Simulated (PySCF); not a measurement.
Species: `BNBCOC`. The columns A, B, C and D hold Mulliken, IAO, Hirshfeld and ESP-fitted charges (e) of one PBE0/pcSseg-1 density (PySCF), in a shuffled order. Coordinates in Å (PBE0-D3(BJ)/def2-SVP); the density's dipole moment is (-2.25, -0.07, -0.06) D.

```
atom       x       y       z       A       B       C       D
  B1   3.020   0.090   0.307  +0.166  +0.056  +0.145  +0.200
  N2   1.615   0.014   0.166  -0.492  -0.416  -0.205  -0.267
  B3   0.856   0.222  -1.014  +0.323  +0.204  +0.172  +0.263
  C4  -0.710   0.115  -0.929  -0.151  -0.201  -0.070  -0.148
  O5  -1.115  -0.209   0.374  -0.532  -0.386  -0.133  -0.191
  C6  -2.494  -0.287   0.545  -0.027  -0.189  -0.039  -0.278
  H7   3.691   0.343  -0.665  -0.021  +0.001  -0.062  -0.094
  H8   3.523  -0.097   1.391  -0.019  -0.001  -0.065  -0.096
  H9   1.048  -0.198   0.986  +0.225  +0.279  +0.118  +0.182
 H10   1.410   0.480  -2.056   0.000  +0.005  -0.057  -0.107
 H11  -1.155   1.079  -1.266  +0.114  +0.131  +0.038  +0.087
 H12  -1.072  -0.635  -1.667  +0.115  +0.131  +0.038  +0.087
 H13  -2.994   0.677   0.326  +0.089  +0.117  +0.034  +0.114
 H14  -2.695  -0.554   1.593  +0.120  +0.152  +0.049  +0.136
 H15  -2.949  -1.060  -0.107  +0.088  +0.117  +0.035  +0.113
```

**Question.** Which column most likely holds the ESP-fitted charges?

**Answer.** D. Σ q r misses the density's dipole by 0.04 D (D), 0.88 D (C), 0.93 D (B), 1.95 D (A). Charges fitted to the outside potential are the only set here that is tied to the molecule's multipoles.

**Question.** And the Hirshfeld charges?

**Answer.** C. The mean sizes are 0.084 e (C), 0.157 e (D), 0.159 e (B), 0.166 e (A), and Hirshfeld charges are commonly the smallest of these schemes.

As computed, A = Mulliken, B = IAO, C = Hirshfeld, D = ESP-fitted. Hydrogens on carbon: Mulliken +0.09 to +0.12, IAO +0.12 to +0.15, Hirshfeld +0.03 to +0.05, ESP-fitted +0.09 to +0.14 e.

The Hirshfeld scheme weights the molecular density at each point by an atom's share of the summed free-atom densities. The IAO scheme projects the occupied orbitals on a minimal set of polarised atomic orbitals and counts the electrons in each atom's part of it.

The structure is a single PBE0-D3(BJ)/def2-SVP conformer in the gas phase; no vibrational or solvent corrections.

The values belong to the conformer `[BH2:1][NH:2][BH:3][CH2:4][O:5][CH3:6]`: B1–N2–B3–C4 -179°, N2–B3–C4–O5 -1°, B3–C4–O5–C6 178°.

Run time: the PBE0/pcSseg-1 NMR shielding run behind this (15 atoms in its input) needed 37 s of wall time on one thread of Arm Neoverse V1, with a peak memory of 0.76 GiB. The host was shared with other jobs.
